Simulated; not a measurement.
Reaction (ligand exchange at the Sb–O bond): `C#C[O][SbH2]` + `[OH][GaH2]` → `[GaH2][O][SbH2]` + `C#CO`

Program: an electronic-structure code. Geometries: PBE0-D4/def2-TZVP. ΔE: electronic, gas phase. CCSD(T)/CBS is the MP2 limit (def2-TZVPP, def2-QZVPP) plus CCSD(T) − MP2 in def2-TZVPP, frozen cores. This one scheme is used for every species. Elements past krypton have def2 core potentials. For Ga, Sb outer-core shells are correlated without core-valence functions, which leaves a few kJ/mol of doubt a bond. Scalar relativity is left out up to krypton. Each species was taken in one conformer, which may not be the lowest.

`C#C[O][SbH2]`:

Cartesian coordinates in Å:
```
C -0.149 -0.776 -1.676
C 0.108 -0.874 -0.505
O 0.386 -0.998 0.741
Sb 0.246 0.606 1.958
H -0.371 -0.711 -2.712
H 1.049 1.654 0.867
H -1.268 1.100 1.328
```

`[OH][GaH2]`:

```xyz
5

O     0.936   -0.796   -0.342
Ga   -0.364    0.217    0.350
H     1.135   -0.604   -1.261
H    -1.025    1.283   -0.586
H    -0.682   -0.100    1.840
```

`[GaH2][O][SbH2]`:

```xyz
7

Ga   -0.985    0.908   -0.628
O     0.765    0.641   -0.399
Sb    1.742   -0.885    0.335
H    -1.932   -0.279   -0.248
H    -1.351    2.311   -1.201
H     1.277   -0.645    1.977
H     0.483   -2.051    0.164
```

`C#CO`:

Cartesian coordinates in Å:
```
C -0.099 0.475 -1.001
C -0.063 -0.163 0.012
O -0.059 -0.914 1.074
H -0.128 1.046 -1.897
H 0.349 -0.445 1.812
```

| species | HF/def2-QZVPP energy (Eh) |
| --- | --- |
| `C#C[O][SbH2]` | -391.58371 |
| `[OH][GaH2]` | -1999.95198 |
| `[GaH2][O][SbH2]` | -2239.78890 |
| `C#CO` | -151.74137 |

Q: Work out ΔE.

A: ΔE = (-2239.78890) + (-151.74137) − (-391.58371) − (-1999.95198) = 0.00542 Eh = +14.2 kJ/mol. CCSD(T)/CBS gives +14.4 kJ/mol.

Largest T1 diagnostic among the species: 0.016.

Leaving LDA and LC-ωPBE aside and taking each functional with its dispersion term where it has one, the values, not all of them listed here, spread over 6.8 kJ/mol, from BHLYP-D4 to revPBE-D4. From BLYP to BHLYP (50 % exact exchange), in def2-TZVPP and without D4, ΔE moves by −4.8 kJ/mol.

Wall-clock times of runs on species here (5 to 7 atoms): revPBE-D4/def2-TZVPP single point (4 runs), 0.4 to 2.1 s each; PBE0-D4/def2-TZVPP single point (4 runs), 0.45 to 3.8 s each; PBE0-D4/def2-TZVP relaxation (4 runs), 3.5 s to 2 min each; PBE0-D4/def2-TZVP vibrational analysis (4 runs), 10 s to 2.1 min each. They ran on 2 to 4 threads of various AMD EPYC, Arm Neoverse and Intel Xeon processors (where recorded). Some hosts were shared, so the times are rough. The program was a development build.
